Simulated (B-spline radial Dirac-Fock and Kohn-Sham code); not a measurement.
Photoemission from Hs at 10000 eV, detector at θ = 90°, φ = 0°

System: the Hs atom, configuration 1s2 2s2 2p6 3s2 3p6 3d10 4s2 4p6 4d10 4f14 5s2 5p6 5d10 5f14 6s2 6p6 6d6 7s2 (predicted ground configuration). The computed values come from a radial B-spline solver: Dirac-Hartree-Slater photoionisation with a Latter tail; cross sections with all multipoles, angular parameters from the dipole term and its interference with E2. Thresholds are orbital energies of the model. For linearly polarised light dσ/dΩ = σ/(4π) [1 + β P₂(cos θ) + (δ + γ cos²θ) sin θ cos φ], with θ from the polarisation vector and φ the angle between the beam and the projection of the electron momentum on the plane normal to the polarisation. The dipole factor is 1 + βP₂ and the non-dipole term is the rest of the bracket. Open shells are filled statistically over j.

The run's input, task.json:

```json
{"items": [{
  "Z": 108,
  "q": 0,
  "cfg": [[1, 0, 2], [2, 0, 2], [2, 1, 6], [3, 0, 2], [3, 1, 6], [3, 2, 10], [4, 0, 2], [4, 1, 6], [4, 2, 10], [4, 3, 14], [5, 0, 2], [5, 1, 6], [5, 2, 10], [5, 3, 14], [6, 0, 2], [6, 1, 6], [6, 2, 6], [7, 0, 2]],
  "A": 269,
  "rrms": 5.9666,
  "do": "xps",
  "hv": [59.4, 80, 82.7, 105.0, 112.0, 118.0, 141.0, 171.0, 236.0, 250.0, 400, 457.0, 690.0, 1000, 1150.0, 1200.0, 2000, 3100.0, 3320.0, 3870.0, 3920.0, 4240.0, 5414.7, 6000, 8690.0, 9251.7, 10000.0, 10500.0, 11800.0, 12000]
}]}
```

Launch: `python xray2_run.py task.json out`

```csv
subshell,threshold (eV),σ (kb),β,γ,δ,dipole factor,non-dipole term,dσ/dΩ (kb/sr)
3s,9268.7,5.27,1.29,2.26,0.011,0.354,+0.011,0.153
3p1/2,8820.6,7.81,1.08,0.99,0.130,0.461,+0.130,0.368
3p3/2,6679.2,21.8,1.33,-0.02,0.019,0.333,+0.019,0.610
3d3/2,5963.5,24.5,1.15,0.00,0.117,0.424,+0.117,1.06
3d5/2,5579.5,30.5,1.25,0.29,0.100,0.377,+0.100,1.16
4s,2601.0,1.98,1.48,0.63,-0.014,0.260,-0.014,0.0388
4p1/2,2382.2,2.70,1.66,0.06,-0.026,0.169,-0.026,0.0306
4p3/2,1778.3,6.10,1.64,-0.03,0.023,0.178,+0.023,0.0980
4d3/2,1432.5,5.29,1.43,0.58,0.111,0.287,+0.111,0.167
4d5/2,1330.7,6.62,1.34,0.80,0.099,0.330,+0.099,0.226
4f5/2,874.4,1.64,0.98,1.45,0.309,0.512,+0.309,0.107
4f7/2,844.7,1.93,0.92,1.49,0.318,0.540,+0.318,0.132
5s,650.6,0.630,1.52,0.41,-0.016,0.241,-0.016,0.0113
5p1/2,554.2,0.807,1.71,0.03,-0.025,0.144,-0.025,0.00770
5p3/2,385.8,1.69,1.69,0.02,0.026,0.154,+0.026,0.0241
5d3/2,243.8,1.24,1.47,0.69,0.105,0.267,+0.105,0.0368
5d5/2,219.3,1.53,1.34,0.88,0.096,0.328,+0.096,0.0517
5f5/2,54.02,0.293,0.97,1.47,0.299,0.516,+0.299,0.0190
5f7/2,49.23,0.339,0.91,1.51,0.309,0.546,+0.309,0.0231
6s,110.7,0.148,1.53,0.36,-0.016,0.237,-0.016,0.00259
6p1/2,77.63,0.167,1.72,0.03,-0.024,0.139,-0.024,0.00153
6p3/2,45.50,0.298,1.70,0.04,0.026,0.149,+0.026,0.00415
6d3/2,9.42,0.0707,1.47,0.71,0.103,0.263,+0.103,0.00206
6d5/2,7.21,0.0777,1.34,0.90,0.095,0.328,+0.095,0.00262
7s,9.76,0.0166,1.53,0.35,-0.016,0.236,-0.016,0.000290
```
